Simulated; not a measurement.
Calculated with an electronic-structure code (gas phase, PBE0-D4/def2-TZVP geometries, no zero-point term in ΔE). CCSD(T)/CBS is the MP2 limit (def2-TZVPP, def2-QZVPP) plus CCSD(T) − MP2 in def2-TZVPP, frozen cores. Each species was taken in one conformer, which may not be the lowest.

`BC(C)(C)F` + `FCC[SiH3]` → `BC(F)C[SiH3]` + `CC(C)F`  (formal exchange of groups at a B–C bond)

`BC(C)(C)F`:

Cartesian coordinates in Å:
```
B -1.083 -0.908 -0.737
C -0.037 -0.299 0.252
C 1.324 -0.180 -0.420
C -0.515 1.049 0.776
F 0.139 -1.130 1.376
H -1.334 -0.302 -1.737
H -1.621 -1.948 -0.510
H 1.684 -1.152 -0.764
H 2.047 0.215 0.299
H 1.277 0.495 -1.277
H -1.473 0.958 1.292
H -0.626 1.766 -0.039
H 0.218 1.438 1.489
```

`FCC[SiH3]`:

Z-matrix (Å, degrees):
```
C
C 1 1.510
F 1 1.388 2 110.2
H 1 1.094 2 112.0 3 119.1
H 1 1.095 2 111.3 3 -118.9
Si 2 1.886 1 114.0 3 53.9
H 2 1.096 1 108.5 3 174.4
H 2 1.095 1 110.2 3 -69.2
H 6 1.488 2 109.5 1 50.3
H 6 1.483 2 111.9 1 -70.9
H 6 1.488 2 108.9 1 169.0
```

`BC(F)C[SiH3]`:

```xyz
13

B    -0.920   -1.882    0.191
C    -1.018   -0.381   -0.147
F    -1.551    0.422    0.864
C     0.501   -0.136   -0.256
Si    0.944    1.669    0.093
H    -0.914   -2.227    1.333
H    -0.709   -2.657   -0.693
H    -1.502   -0.087   -1.080
H     1.074   -0.752    0.455
H     0.847   -0.397   -1.258
H     0.085    2.557   -0.732
H     2.365    1.869   -0.300
H     0.797    2.002    1.529
```

`CC(C)F`:

```xyz
11

C     1.252   -0.240    0.178
C    -0.235   -0.338    0.405
C    -1.055    0.470   -0.569
F    -0.512    0.119    1.695
H     1.794   -0.805    0.938
H     1.513   -0.644   -0.803
H     1.576    0.802    0.221
H    -0.551   -1.388    0.383
H    -0.759    1.521   -0.534
H    -2.117    0.399   -0.327
H    -0.907    0.102   -1.586
```

```
         level  ΔE (kJ/mol)
 HF/def2-TZVPP         -1.5
CCSD/CBS(def2)         -6.8
```

Problem. What does CCSD(T)/CBS give? (Best estimate.)

Solution. The program gave: -8.1 kJ/mol. The listed levels differ from it by 6.6, 1.3 kJ/mol.

Largest T1 diagnostic among the species: 0.012.

From BLYP to BHLYP (50 % exact exchange), in def2-TZVPP and without D4, ΔE moves by +3.0 kJ/mol. Leaving LDA and LC-ωPBE aside and taking each functional with its dispersion term where it has one, the values, not all of them listed here, spread over 6.1 kJ/mol, from PBE-D4 to BHLYP-D4. LDA lies −4.8 kJ/mol from PBE without D4.

CCSD(T)/CBS has its own doubt, a few kJ/mol and more with outer-core shells, so smaller differences from it don't rank the levels.

Wall times of runs on species here (11 to 13 atoms): PBE-D4/def2-TZVPP single point (4 runs), 2.5 to 4.8 s each; PBE0-D4/def2-TZVPP single point (4 runs), 2.5 to 6.5 s each; LC-wPBE/def2-TZVPP single point (3 runs), 2.6 to 5 s each; MP2/def2-QZVPP single point (4 runs), 21 to 49 s each; PBE0-D4/def2-TZVP vibrational analysis (4 runs), 2 to 5.4 min each; CCSD(T)/def2-TZVPP single point (4 runs), 69 s to 9.1 min each. They ran on 2 to 4 threads of Arm Neoverse V1 (where recorded). Some hosts were shared, and the program was a development build.
